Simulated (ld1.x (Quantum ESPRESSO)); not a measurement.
**Am (Z = 95), TM: configuration errors across variants**

ld1.x (Quantum ESPRESSO) 7.5 input, shortened:

```
&input
   title='Am', zed=95., rel=2, dft='REVPBE', iswitch=3,
   config='[Rn] 5f7 6d0 7s1.75 7p0.25', rel_dist='average'
 /
 &inputp
   pseudotype=2, tm=.true., lloc=0,
   nlcc=.false.
 /
4
7P  2  1   0.25   0.00  3.40  3.40  0.0
6D  3  2   0.00   0.00  4.20  4.20  0.0
5F  4  3   7.00   0.00  1.35  1.35  0.0
7S  1  0   1.75   0.00  2.60  2.60  0.0
 &test
   configts(1)='5f7 6d0 7s1.75 7p0.25'
 /
```

Open shells are filled in proportion to 2j + 1 (rel_dist='average').

All-electron excitation energies from the reference (eV): (1) 5f7 6d0 7s2 7p0 -0.718; (2) 5f7 6d0 7s1 7p0 5.597; (3) 5f7 6d0 7s0 7p0 17.347; (4) 5f7 6d0 7s1.5 7p0 1.803; (5) 5f6 6d1 7s2 7p0 1.751; (6) 5f6 6d1 7s1 7p0 8.711; (7) 5f7 6d1 7s1 7p0 1.967.

Tests that are not counted but printed errors over 1 eV. “all radii scaled by about 0.87 (s 2.26, p 2.96, d 3.66, f 1.18 bohr)”: 5f6 6d1 7s2 7p0 (solver errors, printed error -26.9 eV); 5f6 6d1 7s1 7p0 (solver errors, printed error -3.6 eV).

5 further variants failed, have other tests or another functional or relativity, and are left out.

A true bound ghost makes a file unfit for plane-wave use even where its test errors are small: the radial tests pick states by their node count and pass the ghost by. Where a test does run into it, the solver fails or the error is huge.

The file “local potential the p channel” misses its own reference levels by 0.4 eV.

Errors AE − PS in meV (a dash: test not solved or not reliable):

```tsv
change	(1)	(2)	(3)	(4)	(5)	(6)	(7)	bound ghosts
base	+1.2	+23	+286	+2.0	-382	-420	+22	p3/2
core correction a·sin(br)/r model core inside 1.50 bohr	-0.2	-4.7	-62	-0.3	–	-510	-3.6	p3/2
wave 6d (bound): rc 4.20 bohr becomes 6d (bound): rc 2.98 bohr	+1.2	+23	+286	+2.0	-348	-372	+16	p3/2
wave 7p (bound): rc 3.40 bohr becomes 7p (bound): rc 3.28 bohr	+1.2	+23	+286	+2.1	-384	-422	+22	p3/2
all radii scaled by about 0.87 (s 2.26, p 2.96, d 3.66, f 1.18 bohr)	+1.6	+36	+276	+3.5	–	–	+10	p1/2, p3/2, s (extra level of the local part)
wave 7s (bound): rc 2.60 bohr becomes 7s (bound): rc 4.00 bohr	+0.8	+20	+250	+1.8	-489	-507	+22	p3/2
local potential the p channel	–	+67	+355	+39	-638	-716	+39	s
```

(1) Give the same row for: wave 5f (bound): rc 1.35 bohr becomes 5f (bound): rc 2.04 bohr.

## Answers

(1) +1.2, +24, +287, +2.1, -285, -324, +22; bound ghosts: p3/2.

Time and hardware: 8 timed runs behind this needed 3 to 3.5 s of wall time each (median 3.2 s), on one thread (processor not recorded).
